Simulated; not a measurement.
Results of a calculation; reference values are marked as such.
All-electron atom: At80+ in [He] 2s2 2p1.

Level of theory: scalar-relativistic Kohn-Sham, BLYP, spin-polarised, spherical densities, finite nucleus; open shells are filled with parallel spins first (spin-orbit coupling, left out, can overturn this in heavy ions); Fermi nuclear charge, rms radius 5.5391 fm (a radial shooting solver on a logarithmic mesh with Libxc functionals).

Energy parts (Ry):
part                       energy
total                 -21795.8007
kinetic                27041.9630
electron-nucleus      -49286.3106
Hartree                  640.3129
exchange-correlation    -191.7660

Orbitals (lengths in bohr, moments of r in powers of bohr; r(max) is where P^2 peaks):
orbital,occ.,eigenvalue (Ry),r(max)
1s up,1,-7797.408,0.009291
1s down,1,-7795.535,0.009289
2s up,1,-1932.456,0.05316
2s down,1,-1928.832,0.05319
2p up,1,-1753.527,0.04412
2p down,0,-1749.415,0.04416

The highest occupied level is 2p up at -23858 eV. The density falls to 0.001 e/bohr^3 at r = 0.25 bohr. For comparison, the ionisation energy in NIST's Atomic Spectra Database is 26090 eV (theoretical). In exact Kohn-Sham theory the highest level is minus the ionisation energy, but local and semilocal functionals leave it too shallow, through self-interaction and a potential that decays too fast; potentials with the right tail come closer. Summed over all electrons, <r^2> = 0.01364 bohr^2, which gives a Langevin (diamagnetic) susceptibility term of -0.0108 x 10^-6 cm^3/mol. The electron density at the nucleus is 3.715e+06 e/bohr^3 (large components only).

The run behind this needed 0.07 s on one thread (processor not recorded).
